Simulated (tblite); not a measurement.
Record of a relaxation.

Compound: C4H14AsNSi2.
SMILES with atom numbers: `[CH2:1]=[CH:2][Si@H:3]([AsH2:4])[SiH2:5][N:6]([CH3:7])[CH3:8]` (hydrogens: H9, H10 on C1; H11 on C2; H12 on Si3; H13, H14 on As4; H15, H16 on Si5; H17, H18, H19 on C7; H20, H21, H22 on C8)

Computed with GFN2-xTB (tblite), gas phase: L-BFGS steps from a force-field or distance-geometry start until the largest atomic force falls under 0.01 eV/Å. 8 of its 138 geometries are shown.

Step 0: E = -662.8692 eV, largest atomic force 1.907 eV/Å
```
atom  x, y, z in Å  |  force x, y, z in eV/Å
C1     -3.307   -1.430   -0.265   -0.264  -0.705   0.507
C2     -2.500   -1.256    0.760   -0.095  -0.853   0.967
Si3    -1.282    0.151    0.852   -1.403   1.180   0.359
As4    -2.144    1.804   -0.546    0.604   0.623  -1.264
Si5     0.632   -0.694    0.127    1.011  -0.310   0.300
N6      2.025    0.375    0.336    0.360  -1.318  -1.331
C7      3.203   -0.470    0.071   -0.697  -1.587   0.449
C8      2.103    1.450   -0.640    0.109   0.824   0.006
H9     -4.006   -2.268   -0.284    0.158   0.398  -0.360
H10    -3.264   -0.715   -1.054   -0.301   0.034  -0.654
H11    -2.546   -1.989    1.589    0.090   0.478  -0.496
H12    -1.256    0.585    2.235    0.003   0.088   0.527
H13    -3.626    1.432   -0.884    0.404   0.433   0.948
H14    -2.215    3.109    0.306   -0.544  -0.867  -0.030
H15     0.496   -1.165   -1.252    0.074  -0.163  -0.239
H16     0.877   -1.887    0.986    0.115   0.243  -0.256
H17     3.470   -0.355   -0.989    0.519  -0.315   0.545
H18     2.887   -1.551    0.177    0.781   0.978   0.115
H19     4.029   -0.297    0.766   -0.102   0.258  -0.315
H20     2.918    1.216   -1.378   -0.895   0.748   0.460
H21     2.333    2.403   -0.123   -0.018  -0.349  -0.330
H22     1.162    1.569   -1.193    0.093   0.184   0.091
```

Step 20: E = -664.2145 eV, largest atomic force 0.177 eV/Å
```
atom  x, y, z in Å  |  force x, y, z in eV/Å
C1     -3.343   -1.468   -0.268   -0.058   0.029  -0.020
C2     -2.571   -1.160    0.761   -0.023  -0.047  -0.024
Si3    -1.348    0.286    0.785    0.050  -0.094  -0.029
As4    -2.055    1.946   -0.721   -0.041  -0.001  -0.006
Si5     0.572   -0.823    0.032   -0.060   0.042  -0.031
N6      2.022    0.099   -0.093    0.018  -0.041  -0.118
C7      3.318   -0.519    0.030    0.030   0.023   0.079
C8      2.063    1.436   -0.634   -0.011   0.001   0.076
H9     -3.954   -2.358   -0.313   -0.037   0.016   0.066
H10    -3.423   -0.821   -1.131    0.092   0.005  -0.061
H11    -2.569   -1.841    1.603    0.071   0.009   0.028
H12    -1.402    0.757    2.193    0.101  -0.016  -0.061
H13    -3.487    1.528   -0.565    0.027   0.124   0.024
H14    -2.229    2.966    0.368   -0.014  -0.032  -0.040
H15     0.233   -1.430   -1.286    0.032  -0.049   0.081
H16     0.941   -1.905    0.953    0.002  -0.032  -0.061
H17     3.856   -0.567   -0.925   -0.138   0.036  -0.024
H18     3.198   -1.531    0.404    0.004  -0.024  -0.012
H19     3.950    0.026    0.736    0.005   0.132   0.043
H20     2.783    1.523   -1.458   -0.114  -0.128   0.046
H21     2.359    2.159    0.134    0.042   0.028   0.043
H22     1.076    1.718   -1.007    0.022   0.018   0.002
```

Step 39: E = -664.3039 eV, largest atomic force 0.189 eV/Å
```
atom  x, y, z in Å  |  force x, y, z in eV/Å
C1     -3.379   -1.460   -0.265    0.038  -0.012  -0.035
C2     -2.589   -1.141    0.745    0.018  -0.063   0.011
Si3    -1.290    0.228    0.646   -0.017  -0.017   0.038
As4    -2.073    1.942   -0.779   -0.125   0.001   0.081
Si5     0.589   -0.946   -0.069    0.020   0.014  -0.018
N6      1.967    0.089   -0.037    0.015   0.002   0.046
C7      3.298   -0.449    0.082   -0.020  -0.034  -0.005
C8      1.976    1.429   -0.566   -0.009  -0.010  -0.012
H9     -4.050   -2.306   -0.255   -0.042   0.067   0.003
H10    -3.367   -0.873   -1.174   -0.061  -0.016  -0.079
H11    -2.626   -1.760    1.631    0.026   0.015   0.061
H12    -1.132    0.699    2.046   -0.032   0.020  -0.043
H13    -3.526    1.678   -0.462    0.189   0.003   0.008
H14    -2.046    2.970    0.321    0.040  -0.058  -0.072
H15     0.377   -1.655   -1.363    0.029   0.087   0.057
H16     0.957   -2.013    0.873    0.004   0.018  -0.022
H17     3.785   -0.526   -0.899    0.029   0.023   0.036
H18     3.249   -1.443    0.516    0.017   0.028   0.009
H19     3.915    0.188    0.727   -0.066  -0.009  -0.070
H20     2.557    1.476   -1.497   -0.078   0.024   0.010
H21     2.437    2.125    0.148   -0.011  -0.073  -0.018
H22     0.958    1.768   -0.771    0.037  -0.011   0.013
```

Step 59: E = -664.3434 eV, largest atomic force 0.092 eV/Å
```
atom  x, y, z in Å  |  force x, y, z in eV/Å
C1     -3.440   -1.451   -0.269   -0.038  -0.028  -0.022
C2     -2.615   -1.167    0.723   -0.020  -0.054  -0.014
Si3    -1.264    0.148    0.603   -0.057  -0.038   0.020
As4    -2.045    1.828   -0.845   -0.053  -0.029  -0.069
Si5     0.632   -0.986   -0.093    0.046  -0.053   0.026
N6      1.964    0.100    0.040   -0.042   0.021  -0.006
C7      3.315   -0.399    0.115   -0.045   0.032  -0.027
C8      1.904    1.428   -0.516    0.045   0.002  -0.015
H9     -4.214   -2.200   -0.195    0.008  -0.047  -0.035
H10    -3.380   -0.939   -1.222   -0.019   0.064   0.021
H11    -2.711   -1.737    1.639    0.010   0.052   0.042
H12    -1.156    0.674    1.982    0.025   0.002   0.070
H13    -3.433    1.724   -0.287    0.031   0.042  -0.006
H14    -1.740    2.910    0.145    0.016   0.027   0.001
H15     0.479   -1.596   -1.439    0.007   0.011   0.026
H16     1.005   -2.098    0.794    0.011   0.040  -0.040
H17     3.768   -0.497   -0.879    0.012  -0.006  -0.015
H18     3.315   -1.375    0.592   -0.003   0.024  -0.012
H19     3.933    0.283    0.704    0.004   0.021   0.018
H20     2.293    1.454   -1.542    0.015   0.004  -0.020
H21     2.504    2.119    0.085    0.017  -0.027   0.024
H22     0.875    1.797   -0.535    0.032  -0.059   0.032
```

Step 78: E = -664.3589 eV, largest atomic force 0.047 eV/Å
```
atom  x, y, z in Å  |  force x, y, z in eV/Å
C1     -3.491   -1.459   -0.265    0.007   0.004   0.006
C2     -2.661   -1.206    0.734   -0.005   0.012   0.000
Si3    -1.297    0.101    0.633    0.008  -0.023   0.000
As4    -2.055    1.732   -0.888   -0.011  -0.019  -0.016
Si5     0.640   -0.984   -0.070   -0.021   0.038  -0.018
N6      1.968    0.110    0.062    0.015   0.018  -0.009
C7      3.325   -0.371    0.114    0.012  -0.011   0.007
C8      1.902    1.435   -0.498   -0.001   0.024  -0.008
H9     -4.261   -2.214   -0.220    0.000   0.006  -0.012
H10    -3.431   -0.904   -1.195   -0.008  -0.008   0.003
H11    -2.767   -1.782    1.645    0.043  -0.004  -0.009
H12    -1.190    0.625    2.017   -0.008   0.006  -0.003
H13    -3.394    1.829   -0.223    0.018   0.007   0.010
H14    -1.565    2.867   -0.040    0.014   0.006   0.006
H15     0.482   -1.538   -1.439   -0.008  -0.026  -0.001
H16     1.065   -2.114    0.761   -0.008  -0.020   0.026
H17     3.767   -0.467   -0.886   -0.011   0.015   0.001
H18     3.351   -1.344    0.595   -0.018  -0.018   0.007
H19     3.942    0.323    0.693   -0.005  -0.002  -0.010
H20     2.225    1.451   -1.548   -0.001   0.006   0.020
H21     2.554    2.110    0.064   -0.002   0.005   0.000
H22     0.882    1.819   -0.448   -0.008  -0.016  -0.001
```

Step 98: E = -664.3668 eV, largest atomic force 0.060 eV/Å
```
atom  x, y, z in Å  |  force x, y, z in eV/Å
C1     -3.499   -1.463   -0.257   -0.012  -0.004   0.007
C2     -2.628   -1.242    0.714   -0.004   0.003  -0.004
Si3    -1.309    0.107    0.622   -0.007  -0.022   0.055
As4    -2.084    1.699   -0.920   -0.002   0.037   0.003
Si5     0.629   -0.979   -0.052    0.002   0.009   0.030
N6      1.953    0.119    0.045    0.006  -0.004   0.023
C7      3.305   -0.374    0.098    0.010  -0.002   0.003
C8      1.892    1.456   -0.485   -0.003  -0.005   0.007
H9     -4.234   -2.253   -0.230   -0.010   0.002  -0.007
H10    -3.511   -0.841   -1.145   -0.016  -0.011  -0.004
H11    -2.652   -1.885    1.586    0.012   0.001  -0.016
H12    -1.236    0.634    2.008    0.008   0.011  -0.027
H13    -3.339    1.939   -0.138   -0.012  -0.004   0.001
H14    -1.432    2.832   -0.181   -0.003   0.004  -0.016
H15     0.470   -1.599   -1.389    0.002  -0.021  -0.033
H16     1.039   -2.077    0.833   -0.002   0.017  -0.009
H17     3.752   -0.454   -0.900    0.001   0.000  -0.012
H18     3.313   -1.357    0.559    0.020  -0.005  -0.003
H19     3.925    0.301    0.694    0.010   0.011   0.006
H20     2.246    1.500   -1.523   -0.001   0.003   0.005
H21     2.521    2.123    0.113   -0.003  -0.007  -0.005
H22     0.867    1.829   -0.454    0.004  -0.013  -0.006
```

Step 117: E = -664.3691 eV, largest atomic force 0.017 eV/Å
```
atom  x, y, z in Å  |  force x, y, z in eV/Å
C1     -3.520   -1.462   -0.253   -0.009   0.003  -0.002
C2     -2.622   -1.251    0.694    0.001  -0.003  -0.004
Si3    -1.314    0.110    0.604    0.000  -0.005   0.004
As4    -2.108    1.707   -0.929    0.000   0.002   0.001
Si5     0.634   -0.982   -0.039    0.010  -0.008   0.005
N6      1.960    0.115    0.062   -0.007   0.001  -0.004
C7      3.316   -0.372    0.095   -0.010   0.000  -0.001
C8      1.889    1.450   -0.471   -0.001   0.001   0.000
H9     -4.243   -2.264   -0.222    0.000   0.010   0.002
H10    -3.573   -0.821   -1.127   -0.004   0.000   0.008
H11    -2.607   -1.918    1.548    0.004   0.001  -0.002
H12    -1.242    0.652    1.983   -0.002  -0.002   0.004
H13    -3.331    1.973   -0.105   -0.005  -0.005  -0.005
H14    -1.413    2.837   -0.225   -0.003  -0.007  -0.003
H15     0.487   -1.617   -1.373    0.005  -0.005  -0.004
H16     1.035   -2.072    0.860    0.000   0.015  -0.007
H17     3.749   -0.440   -0.910    0.003   0.002  -0.001
H18     3.337   -1.360    0.546    0.004   0.002   0.007
H19     3.939    0.303    0.689   -0.001  -0.004  -0.002
H20     2.252    1.495   -1.506    0.009   0.001  -0.003
H21     2.503    2.127    0.131    0.003  -0.002   0.000
H22     0.859    1.809   -0.454    0.001   0.003   0.007
```

Step 137: E = -664.3709 eV, largest atomic force 0.009 eV/Å
```
atom  x, y, z in Å  |  force x, y, z in eV/Å
C1     -3.580   -1.430   -0.227   -0.001  -0.001  -0.002
C2     -2.618   -1.274    0.666    0.002   0.004   0.001
Si3    -1.313    0.090    0.575    0.003   0.001  -0.003
As4    -2.124    1.682   -0.957    0.007  -0.002   0.005
Si5     0.655   -0.984   -0.037    0.002   0.001  -0.001
N6      1.974    0.120    0.064   -0.003   0.006   0.001
C7      3.330   -0.366    0.094   -0.003   0.002   0.000
C8      1.903    1.460   -0.458   -0.001   0.004  -0.004
H9     -4.308   -2.227   -0.187    0.003   0.000   0.001
H10    -3.684   -0.747   -1.063   -0.005   0.003   0.003
H11    -2.554   -1.983    1.482    0.004  -0.002  -0.001
H12    -1.255    0.630    1.956    0.003   0.005   0.000
H13    -3.336    1.947   -0.117   -0.001   0.002  -0.008
H14    -1.424    2.817   -0.267    0.003  -0.007   0.003
H15     0.540   -1.649   -1.359   -0.005   0.003  -0.001
H16     1.050   -2.051    0.892    0.003  -0.003  -0.003
H17     3.758   -0.442   -0.913    0.001   0.000   0.001
H18     3.354   -1.350    0.553    0.000   0.000   0.000
H19     3.956    0.312    0.680   -0.004   0.000   0.001
H20     2.270    1.515   -1.491   -0.004  -0.006   0.001
H21     2.519    2.130    0.151   -0.007  -0.002   0.001
H22     0.875    1.821   -0.438    0.003  -0.006   0.004
```

Q: Summarise the path.

A: The energy falls by 144.90 kJ/mol from step 0 to step 137; nine tenths of that is first reached at step 22. It falls at every step. The largest force goes from 1.907 to 0.009 eV/Å. Among the bonds Si3–Si5 changes most, from 2.214 to 2.324 Å; the atoms move by 0.508 Å rms after alignment.

Q: Follow the three bonds and two angles with the largest change from start to end.

A: 
```csv
step,E above end (kJ/mol),largest force (eV/Å),Si3–Si5 (Å),As4–H13 (Å),As4–H14 (Å),H13–As4–H14 (°),Si3–As4–H13 (°)
0,144.90,1.907,2.214,1.564,1.560,105.9,108.1
6,47.91,0.488,2.312,1.506,1.498,88.6,94.5
12,27.56,0.482,2.328,1.499,1.493,84.0,94.0
18,16.35,0.171,2.331,1.491,1.498,90.4,92.3
24,12.29,0.195,2.333,1.496,1.501,89.8,91.1
30,10.37,0.159,2.323,1.505,1.504,88.5,93.8
36,8.11,0.244,2.326,1.495,1.499,88.4,94.7
42,5.66,0.106,2.331,1.494,1.497,89.3,93.3
48,4.48,0.119,2.315,1.506,1.505,89.1,92.1
54,3.63,0.112,2.322,1.495,1.504,89.1,91.4
60,2.48,0.093,2.317,1.497,1.498,89.5,91.8
66,1.74,0.068,2.324,1.497,1.501,89.2,91.6
71,1.38,0.046,2.329,1.498,1.501,89.3,92.3
77,1.19,0.041,2.328,1.498,1.500,89.5,92.6
83,0.93,0.061,2.323,1.497,1.501,89.2,92.7
89,0.67,0.051,2.323,1.497,1.500,89.6,92.6
95,0.48,0.034,2.321,1.498,1.501,89.4,92.4
101,0.33,0.032,2.322,1.499,1.501,89.3,92.4
107,0.24,0.028,2.324,1.498,1.502,89.3,92.3
113,0.19,0.021,2.324,1.499,1.502,89.3,92.2
119,0.17,0.017,2.324,1.498,1.502,89.2,92.2
125,0.11,0.022,2.323,1.498,1.501,89.3,92.4
131,0.04,0.026,2.324,1.500,1.501,89.3,92.2
137,0.00,0.009,2.324,1.499,1.502,89.2,91.9
```

What follows is the cost of the whole relaxation. The run took 5.1 s of wall time on one thread, Intel Xeon at 2.50 GHz (x86_64), no GPU (shared host).
